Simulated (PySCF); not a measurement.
Compound: Ag(CO)(SMe), C2H3AgOS (singlet state).
Geometry (PBE0-D3(BJ)/def2-SVP, Å), atoms numbered from 1 in this order:
```
atom  x, y, z in Å
Ag1    0.5718   -0.2312    1.3292
C2     0.6067   -1.6148    2.7959
O3     0.6159   -2.3989    3.6071
S4     0.6116    1.4110   -0.2809
C5    -0.4406    0.7893   -1.6374
H6    -1.5035    0.7780   -1.3572
H7    -0.1447   -0.2142   -1.9729
H8    -0.3173    1.4807   -2.4838
```

The calculation used PBE0-D3(BJ)/def2-SVP geometry optimisation, gas phase, def2 core potentials past Kr (PySCF).

Masses are those of the commonest isotopes; rigid-rotor values at the optimised geometry. 

(1) Give the principal moments of inertia and the rotational constants in GHz.

(2) Classify the top.

(3) Is it planar, by Δ = Ic − Ia − Ib?

(4) Give the other two planar moments, Paa and Pbb, and the rms extents of the mass along the axes.

(5) List the rotational levels J(Ka,Kc) to J = 2 (MHz).

(6) Predict some low-J microwave lines.

## Answers

(1) Ia = 35.21, Ib = 502.95, Ic = 534.92 u·Å²; 505379 MHz·u·Å²/I gives 14355, 1005 and 944.8 MHz, that is A = 14.355, B = 1.0048, C = 0.9448 GHz.

(2) A near-prolate asymmetric top; Ray's κ = -0.991.

(3) Not planar: Δ = Ic − Ia − Ib = -3.24 u·Å². For a rigid frame Δ = −2 Σ m c², so Σ m c² = 1.62 u·Å² lies off the ab plane, practically all of it from hydrogen. The atom farthest from that plane is 0.96 Å away.

(4) Paa = Σ m a² = (Ib + Ic − Ia)/2 = 501.33 and Pbb = Σ m b² = (Ia + Ic − Ib)/2 = 33.59 u·Å². With the mass M = 181.90 u, the rms extents √(P/M) along a, b and c are 1.66, 0.43, 0.09 Å.

(5) Above 0(0,0):
J = 1: 1(0,1) 1950, 1(1,1) 15300, 1(1,0) 15360
J = 2: 2(0,2) 5849, 2(1,2) 19139, 2(1,1) 19319, 2(2,1) 59370, 2(2,0) 59370

(6) The dipole components are |μa| = 3.93 D, |μb| = 1.81 D, |μc| = 0.00 D. Intensities carry the squares of the components, which stand as 1.00 : 0.21 : 0.00 (a : b : c). Some lines, for components of 0.1 D or more:

```tsv
type	branch	J(Ka,Kc)	MHz	lower level (cm⁻¹)
a	Q	3(1,2) ← 3(1,3)	360	0.830
a	R	1(0,1) ← 0(0,0)	1950	0.000
a	R	2(1,2) ← 1(1,1)	3839	0.510
a	R	3(2,2) ← 2(2,1)	5849	1.980
a	R	3(1,2) ← 2(1,1)	5939	0.644
b	Q	1(1,0) ← 1(0,1)	13410	0.065
b	Q	2(1,1) ← 2(0,2)	13471	0.195
b	R	1(1,1) ← 0(0,0)	15300	0.000
b	R	3(1,3) ← 2(0,2)	19049	0.195
b	Q	3(2,1) ← 3(1,2)	39962	0.843
b	Q	2(2,0) ← 2(1,1)	40051	0.644
b	R	3(2,2) ← 2(1,1)	45899	0.644
b	R	3(2,1) ← 2(1,2)	46081	0.638
b	Q	3(3,0) ← 3(2,1)	66900	2.175
b	Q	3(3,1) ← 3(2,2)	66901	2.175
b	R	3(3,1) ← 2(2,0)	72750	1.980
b	R	3(3,0) ← 2(2,1)	72750	1.980
```

Stationary, but not proved a minimum. Constants of a rigid frame at the computed geometry: no zero-point averaging, no centrifugal distortion. A rigid rotor knows nothing of internal rotation, which can split or shift real lines.

On x86-64 server, one thread, shared host, this took 2.6 min. This is the geometry optimisation.
